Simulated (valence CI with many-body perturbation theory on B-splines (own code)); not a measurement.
Which ion has this spectrum?

A relativistic CI+MBPT calculation for an atom or ion with 41 electrons gives these levels (cm⁻¹):

| J | Parity | E | g |
| --- | --- | --- | --- |
| 5/2 | even | 0 | 1.22 |
| 5/2 | even | 720248 | 1.32 |
| 7/2 | even | 775434 | 1.17 |
| 3/2 | even | 784874 | 1.11 |
| 11/2 | even | 786427 | 1.09 |
| 9/2 | even | 812303 | 1.13 |
| 5/2 | even | 832039 | 1.12 |
| 7/2 | even | 850954 | 1.05 |
| 1/2 | even | 856422 | 1.69 |
| 3/2 | even | 945935 | 0.81 |
| 5/2 | even | 1488387 | 1.35 |
| 7/2 | even | 1534812 | 1.21 |
| 11/2 | even | 1540689 | 1.09 |
| 9/2 | even | 1548360 | 1.14 |

The energies are calculated, and their last digits are not significant.

(1) Which is it?
A. Lr62+
B. Fm59+
C. No61+
D. Es58+

Results:

(1) C. No61+, ground level (4d3/2^4 4d5/2) J=5/2.

Timing: the calculation behind this took 4.6 min of wall time on one thread of Intel Xeon at 2.3 GHz. The host was shared, so the time is rough.
